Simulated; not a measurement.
Reactions of ClFH$_{4}$N$_{2}$Si (`N[Si](N)(F)Cl`).

Calculated with an electronic-structure code (gas phase, PBE0-D4/def2-TZVP geometries, no zero-point term in ΔE). CBS: MP2 limit from def2 TZ/QZ plus the TZ coupled-cluster correction, frozen cores. This one scheme is used for every species, atoms too. DFT in def2-TZVPP. Open shells (•) are unrestricted, without spin–orbit coupling. Spin–orbit coupling would lower the free atoms: a little for Cl, F, Si. Bonds to Br are less sure, by a few kJ/mol each and by 10 to 20 or more in all where they break to atoms, as the def2 sets lack core-valence functions. Scalar relativity is left out up to krypton. Each species was taken in one conformer, which may not be the lowest.

```csv
reaction,r2SCAN-D4 (kJ/mol),PBE0-D4 (kJ/mol),ωB97M-V (kJ/mol),ωB97X-V (kJ/mol)
`N[Si](N)(F)Cl` + H₂ → `N[SiH](F)Cl` + NH₃,62,55,59,56
`N[Si](N)(F)Cl` + HBr → `N[Si](N)(Cl)Br` + H–F,60,48,59,60
`N[Si](N)(F)Cl` + H–F → `N[Si](F)(F)Cl` + NH₃,-78,-68,-74,-74
`N[Si](N)(F)Cl` → `F[Si]Cl` + `NN`,490,471,464,474
`N[Si](N)(F)Cl` + `CO[SiH2]O[SiH3]` → `CO[Si](N)(F)Cl` + `N[SiH2]O[SiH3]`,6,7,6,6
`N[Si](N)(F)Cl` + HCl → `N[Si](F)(Cl)Cl` + NH₃,-24,-24,-22,-22
`N[Si](N)(F)Cl` + NH₃ → `N[Si](N)(N)F` + HCl,51,49,47,47
`N[Si](N)(F)Cl` + `CC` → `CC[Si](N)(N)F` + HCl,119,114,115,115
`N[Si](N)(F)Cl` → Cl• + F• + 4 H• + 2 N• + Si•,3347,3337,3382,3378
`N[Si](N)(F)Cl` + H₂O → `N[Si](N)(O)F` + HCl,-6,-1,-7,-7
```

Q: Give the CCSD(T)/CBS values in the same order. (An estimate is asked.)

A: The calculation gave: 57, 53, -71, 480, 7, -21, 46, 113, 3371, -6 kJ/mol.

Largest T1 diagnostic: 0.014, for `F[Si]Cl`.

Wall times of runs on species here (2 to 15 atoms): PBE0-D4/def2-TZVPP single point (20 runs), 0.05 to 8.5 s each on 2 to 4 threads, plus one NVIDIA H100 GPU for one of the runs; PBE0-D4/def2-TZVP vibrational analysis (18 runs), 0.15 s to 3.6 min each on 2 to 4 threads. They ran on various AMD EPYC, Arm Neoverse and Intel Xeon processors (where recorded). Some hosts and some GPUs were shared, so the times are rough. The program was a development build.
